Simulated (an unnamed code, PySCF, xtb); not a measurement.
Reaction 2 R1 → P1, each structure at its B3LYP-D3(BJ)/def2-TZVP stationary point, reached from a drawn start (curvature not checked).
R1, H2O (SMILES O) (charge 0, multiplicity 1):
```xyz
3

O      0.00717     0.38956     0.00000
H     -0.76847    -0.18071     0.00000
H      0.76130    -0.20885     0.00000
```
P1, H4O2 (SMILES O.O) (charge 0, multiplicity 1):
```csv
atom,x (Å),y (Å),z (Å)
O,0.0459,-1.2421,-0.0580
H,-0.8227,-1.5801,0.1864
H,0.6477,-1.5471,0.6300
H,0.0002,0.6886,-0.0520
O,-0.0590,1.6497,0.0705
H,0.1879,2.0310,-0.7770
```

P less R. No zero-point or thermal terms. One arrangement of each flexible species, with no search for the lowest. No counterpoise correction.

Cores are frozen in the correlated methods. CBS: X⁻³ extrapolation of the correlation energy, Hartree–Fock from the larger set.

Codes used: unnamed code; PySCF for M06-2X; xtb for the GFN methods. No computed number here is a measurement.

The comparison value is -5.07 kcal/mol (MP2/CBS(aug-cc-pVTZ, aug-cc-pVQZ) + ΔCCSD(T)/aug-cc-pVTZ). It is a level with limits of its own, not the exact answer.

Q: Order these levels by how close they come to the comparison value for the reaction energy, closest first: M06-2X/def2-TZVPPD, HF/aug-cc-pVDZ, GFN1-xTB, SVWN5/def2-TZVPPD. Give each level's value less the comparison value.

A: M06-2X/def2-TZVPPD (-0.02 kcal/mol), GFN1-xTB (0.28 kcal/mol), HF/aug-cc-pVDZ (1.48 kcal/mol), SVWN5/def2-TZVPPD (-3.02 kcal/mol)
